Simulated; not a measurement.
fac-[Mn(NCS)3(NH3)3]- (C3H9MnN6S3⁻) was relaxed with PBE-D4 (def2-SVP) in these states: charge -1 doublet, charge -1 quartet. The geometries follow in no particular order.

A:

```xyz
22

Mn   -0.1496   -0.1469    0.1214
N     0.2566   -2.0179    0.1166
C     0.8092   -3.0628   -0.1031
S     1.5743   -4.4761   -0.4122
N    -0.4130    1.9329   -0.0012
H     0.2348    2.5566   -0.5026
H    -0.4614    2.2550    0.9787
H    -1.3547    2.0702   -0.4024
N    -0.3610    0.1526    2.0011
C    -0.2512    0.6164    3.1047
S    -0.0903    1.2594    4.6007
N     0.2234   -0.3045   -1.9392
H     0.8515    0.3316   -2.4497
H    -0.7059   -0.2525   -2.3866
H     0.5660   -1.2677   -2.0849
N    -1.9839   -0.1922   -0.4259
C    -3.0026    0.0380   -1.0212
S    -4.3802    0.3632   -1.8425
N     1.8952    0.0505    0.5577
H     1.9302    0.2955    1.5602
H     2.5202    0.6975    0.0571
H     2.2926   -0.8989    0.4734
```

B:

```csv
atom,x (Å),y (Å),z (Å)
Mn1,-0.1740,0.5169,0.6929
N2,-0.1528,-1.2035,1.5329
C3,-0.0626,-2.3900,1.6725
S4,0.0758,-4.0187,1.7771
N5,-0.5338,1.9819,-0.7793
H6,-0.9884,1.6455,-1.6376
H7,0.3345,2.4843,-1.0562
H8,-1.1803,2.6646,-0.3556
N9,1.3693,1.8454,1.5193
C10,2.0118,2.4035,0.6734
S11,2.7616,3.0757,-0.6266
N12,0.0954,-2.7540,-1.4946
H13,0.1815,-3.3977,-2.2934
H14,-0.9091,-2.5321,-1.4266
H15,0.2677,-3.3286,-0.6435
N16,-1.8482,1.0861,1.4123
C17,-2.9477,1.5174,1.6322
S18,-4.4404,2.0969,1.9307
N19,1.3193,-0.2899,-0.5094
H20,1.8224,0.3784,-1.1155
H21,0.9820,-1.1235,-1.0577
H22,2.0161,-0.6589,0.1529
```

Task: Judge from the bond lengths which geometry belongs to which state (an estimate).

Result: A is the charge -1 doublet (Mn1–N12 2.100 Å, Mn1–N9 1.915 Å, N19–H21 1.030 Å); B is the charge -1 quartet (Mn1–N12 3.944 Å, Mn1–N9 2.198 Å, N19–H21 1.053 Å).

At PBE-D4/def2-SVP the highest occupied level of the charge -1 doublet lies above zero (up to 0.53 eV). By energy differences its removal costs 2.40 eV (vertical, to the charge 0 triplet, at PBE0-D4/def2-TZVP). At PBE-D4/def2-SVP the highest occupied level of the charge -1 quartet lies above zero (up to 0.62 eV). It is a level of β spin, whose loss leaves a quintet; that state wasn't run at this geometry and level. The electron is either unbound and held by the finite basis, or the level is raised by self-interaction error. At PBE0-D4/def2-TZVP a quartet lies 0.68 eV below the charge -1 doublet. The name describes the doublet; other states may take another shape. The charge -1 quartet has come apart into loosely held pieces.

Run times: of two timed runs behind this (PBE-D4/def2-SVP relaxation; inputs of 22 atoms), the shorter took 32 s of wall time and the longer 3.1 min, on one NVIDIA H100 GPU, with 2 threads of AMD EPYC 7R13. Launch command: `dft run in.yaml --threads 2 --pin off --events-out ev --progress --plain --max-ram 22528MiB --backend cuda --devices 0, --max-vram 18GiB`. The hosts and some GPUs were shared with other jobs. The program was a development build.
